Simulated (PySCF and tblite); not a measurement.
Values are calculated unless marked as measured or tabulated.
3 regioisomers of C₆H₄N₂:

```csv
isomer,SMILES
A,[CH:1]#[C:2][c:3]1[cH:4][cH:5][n:6][cH:7][n:8]1
B,[CH:1]#[C:2][c:3]1[n:4][cH:5][cH:6][cH:7][n:8]1
C,[CH:1]#[C:2][c:3]1[cH:4][n:5][cH:6][n:7][cH:8]1
```

Each isomer is a Boltzmann average at 298.15 K over at most 6 conformers: GFN2-xTB geometries, energies B3LYP/def2-SVP (IEF-PCM, tetrahydrofuran) (D3(BJ) added where defined), GIAO shieldings KT3/pcSseg-1 (IEF-PCM, tetrahydrofuran), GFN2-xTB thermal terms. Programs: PySCF with density fitting and tblite.

Problem. What shifts does each isomer give (ppm)?

Solution. 
A: ¹H (against TMS): 9.26 (H7, 1H), 8.86 (H5, 1H), 7.49 (H4, 1H), 3.53 (H1, 1H). ¹³C (against TMS): 152.7 (C7), 151.4 (C5), 141.9 (C3), 122.9 (C4), 83.6 (C1), 79.9 (C2).

B: ¹H (against TMS): 8.84 (H5/H7, 2H), 7.21 (H6, 1H), 3.17 (H1, 1H). ¹³C (against TMS): 151.2 (C5/C7), 144.4 (C3), 117.5 (C6), 79.5 (C2), 76.5 (C1).

C: ¹H (against TMS): 9.22 (H6, 1H), 8.92 (H4/H8, 2H), 3.68 (H1, 1H). ¹³C (against TMS): 154.8 (C4/C8), 150.1 (C6), 113.5 (C3), 87.2 (C1), 77.3 (C2).

Shifts are unscaled: against experiment ¹³C can be off by 15 ppm or more and ¹H by 0.8 ppm.

The calculation behind this (12 atoms in its input) took 2.1 min on one thread of Arm Neoverse N1, with a peak memory of 0.71 GiB. The host was shared with other jobs.
